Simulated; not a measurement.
Th11+, 79 electrons, occupied as [Xe] 4f14 5d10 6s1 (the NIST ground configuration). Calculated with a radial shooting solver on a logarithmic mesh with Libxc functionals: Dirac Kohn-Sham, PBE, spin-unpolarised, spherical densities, finite nucleus; Fermi nuclear charge, rms radius 5.7848 fm.

Normalised radial functions P(r) = r R(r) (large component), r in bohr:

r	4f7/2	5p3/2	5d3/2
0.001133	0.0000	0.0034	0.0001
0.001499	0.0000	0.0058	0.0002
0.001999	0.0000	0.0097	0.0003
0.002645	0.0000	0.0160	0.0005
0.003528	0.0000	0.0264	0.0010
0.004668	0.0000	0.0425	0.0020
0.006225	0.0000	0.0680	0.0040
0.008237	0.0001	0.1049	0.0077
0.01099	0.0004	0.1584	0.0152
0.01454	0.0011	0.2258	0.0292
0.01939	0.0032	0.3043	0.0556
0.02565	0.0084	0.3697	0.1005
0.03421	0.0220	0.3857	0.1748
0.04527	0.0534	0.2991	0.2773
0.06038	0.1249	0.0663	0.3976
0.07989	0.2640	-0.2600	0.4774
0.1066	0.5159	-0.5186	0.4266
0.141	0.8789	-0.4391	0.1643
0.188	1.3127	0.0779	-0.2857
0.2488	1.6392	0.6577	-0.6469
0.3318	1.6852	0.6832	-0.5774
0.4391	1.3854	-0.0665	0.0235
0.5856	0.8707	-1.0250	0.8238
0.7748	0.4096	-1.3476	1.2344
1.033	0.1283	-0.9465	1.0521
1.367	0.0258	-0.3950	0.5716
1.824	0.0026	-0.0876	0.1830
2.413	0.0001	-0.0097	0.0325
3.218	0.0000	-0.0004	0.0024
4.258	0.0000	0.0000	0.0001

4f7/2: eigenvalue -473.41 eV, 0 radial nodes, <r> = 0.372 bohr, 90 % of the charge inside 0.579 bohr. 5p3/2: eigenvalue -324.02 eV, 3 radial nodes at r = 0.0642, 0.182, 0.431 bohr, <r> = 0.799 bohr, 90 % of the charge inside 1.13 bohr. 5d3/2: eigenvalue -238.81 eV, 2 radial nodes at r = 0.158, 0.435 bohr, <r> = 0.889 bohr, 90 % of the charge inside 1.28 bohr.

Timing: the run behind this took 0.15 s of wall time on one thread of Arm Neoverse V2. The host was shared with other jobs.
